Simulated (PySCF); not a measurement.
**Nuclear repulsion and electron count by hand**

System: F₃S, charge -1, singlet, geometry from GFN2-xTB (a state made from the parent by changing its charge). Level: PySCF with MP2/cc-pVDZ. Sums are taken with unrounded values, so a last digit can differ.

Coordinates (Å):

```
atom         x         y         z
----  --------  --------  --------
F1     1.71325  -0.67411   0.10089
S2     0.19450   0.33154   0.05171
F3    -1.41601   1.18079  -0.02187
F4    -0.64301  -1.09609  -0.17096
```

**Question.** Work out the nuclear repulsion energy and the numbers of alpha and beta electrons.

**Answer.** In atomic units each pair adds Z_i Z_j / r_ij, with r in bohr (1 bohr = 0.529177 Å).
| pair | r (Å) | r (bohr) | Z_i Z_j | term (Eh) |
|---|---|---|---|---|
| F1-S2 | 1.8222 | 3.4434 | 144 | 41.8186 |
| F1-F3 | 3.6398 | 6.8782 | 81 | 11.7763 |
| F1-F4 | 2.4091 | 4.5526 | 81 | 17.7920 |
| S2-F3 | 1.8222 | 3.4434 | 144 | 41.8187 |
| S2-F4 | 1.6701 | 3.1560 | 144 | 45.6277 |
| F3-F4 | 2.4091 | 4.5526 | 81 | 17.7920 |
The sum is 176.6253 Eh; PySCF gives 176.6253 Eh. The atomic numbers add up to 43, so at charge -1 there are 44 electrons; multiplicity 1 means 0 unpaired, so 22 alpha and 22 beta.
